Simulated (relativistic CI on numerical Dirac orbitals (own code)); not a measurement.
**What each ingredient does to the levels of Fm⁷⁴⁺**

Base calculation: Dirac-Coulomb-Breit CI, KLI orbitals optimised for each configuration, QED by a radiative potential, unscaled Slater integrals.

Configuration list (outside the closed core [Ne]): 3s²3p⁶3d⁸, 3s²3p⁵3d⁹, 3s²3p⁴3d¹⁰, 3s3p⁶3d⁹, 3p⁶3d¹⁰, 3s3p⁵3d¹⁰, 3s²3p⁶3d⁷4s, 3s²3p⁶3d⁷4p, 3s²3p⁴3d⁹4s, 3s²3p⁶3d⁷4d, 3s²3p⁵3d⁸4s, 3s²3p⁶3d⁷4f, 3s²3p⁴3d⁹4p, 3s²3p⁴3d⁹4d, 3s²3p⁵3d⁸4p, 3s²3p⁶3d⁶4s². Levels of other configurations are missing.

Variants: (1) valence Slater integrals scaled by 0.9; (2) configuration mixing switched off; (3) Breit term removed. Shifts of the energy above 3s²3p⁶3d⁸ ³F4, in eV, for the lowest level and the first level of each name with at least 55 % of one term (blank where a level changes its place among those of its configuration and J or its character, or is not in the variant):

| Level | Base | Δ(1) | Δ(2) | Δ(3) |
| --- | --- | --- | --- | --- |
| 3s²3p⁶3d⁸ ³F4 | 0.00 | 0.00 | 0.00 | 0.00 |
| 3s²3p⁶3d⁸ ¹S0 | 45.67 | -3.89 | +2.08 | -4.48 |
| 3s²3p⁶3d⁸ ³F3 | 280.19 | +0.44 | -0.12 | +3.92 |
| 3s²3p⁶3d⁸ ¹G4 | 300.55 | -1.83 | -0.11 | +5.94 |
| 3s²3p⁶3d⁸ ³P1 | 303.61 | -1.61 | +0.35 | +1.30 |
| 3s²3p⁶3d⁸ ³F2 | 570.97 | -0.15 | +0.07 | +8.33 |
| 3s²3p⁶3d⁸ ³P0 | 607.84 | -3.52 | +1.29 | +5.61 |
| 3s²3p⁵3d⁹ ³F°4 | 828.01 | +2.45 | +0.16 | +7.02 |
| 3s²3p⁵3d⁹ ³D°3 | 866.90 | -1.22 | +0.87 | +6.63 |
| 3s²3p⁵3d⁹ ¹P°1 | 883.65 | -2.70 | +1.73 | +4.72 |
| 3s²3p⁵3d⁹ ³P°0 | 1142.90 | -0.90 | +0.86 | +9.00 |
| 3s²3p⁴3d¹⁰ ³P2 | 1705.13 | -0.46 | +0.05 | +13.25 |
| 3s²3p⁴3d¹⁰ ¹S0 | 1736.64 | -3.57 | -1.55 | +11.55 |
| 3s²3p⁵3d⁹ ³F°2 | 2571.29 | +0.56 | +0.44 | +25.99 |

At this charge energies of transitions that change n are usually good to better than 1 %, and those within a shell (Δn = 0) to a few per cent.

Ionisation energy from the two ground configurations alone: base 9567.58 eV; Breit term removed 9577.18 eV. The NIST ASD value (theoretical) is 9570 eV.

LS names give the leading component of a level, which can be under half, so a name can repeat, a term be missing and a line seem to break the LS rules.

Run times: 4 timed runs behind this took 0.52 to 0.8 s of wall time each, on one thread (processor not recorded).
